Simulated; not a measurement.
The numbers below are computed, except where a source is named.
Effect of the nuclear size on the seaborgium ion Sg13+, [Rn] 5f7. Code: a radial shooting solver on a logarithmic mesh with Libxc functionals. Model: Dirac Kohn-Sham, exchange-only LDA, spin-unpolarised, spherical densities, finite nucleus; open shells fill j = l - 1/2 first; Fermi nuclear charge, rms radius 5.97 fm. The rms radius is varied about that value; shifts are against it.

rms radius (fm)	total energy shift (eV)	density at nucleus (e/bohr^3)	1s1/2 shift (meV)	2s1/2 shift (meV)	5p1/2 shift (meV)	6s1/2 shift (meV)	6p1/2 shift (meV)	6p3/2 shift (meV)	7s1/2 (empty) shift (meV)
5.2804	-315	2.253e+07	-115000	-22900	-55.1	-123	-12.6	8.45	-44.1
5.4296	-247	2.204e+07	-90600	-17900	-43.2	-96.9	-9.90	6.63	-34.6
5.9666	0	2.043e+07	0.000	0.000	0.000	0.000	0.000	0.000	0.000
6.2769	145	1.962e+07	53200	10500	25.5	56.7	5.83	-3.89	20.3
6.8079	396	1.838e+07	145000	28700	69.8	155	16.0	-10.6	55.3

Slopes of the eigenvalues against <r^2> in GHz/fm^2, as finite differences over the two radii next to the reference (eigenvalue slopes, not the field-shift constants of lines): 1s1/2 3510000, 2s1/2 693000, 5p1/2 1670, 6s1/2 3740, 6p1/2 383, 6p3/2 -257, 7s1/2 (empty) 1340.

Time and hardware: 5 timed runs behind this took 0.25 to 0.26 s of wall time each (median 0.25 s), on one thread (processor not recorded).
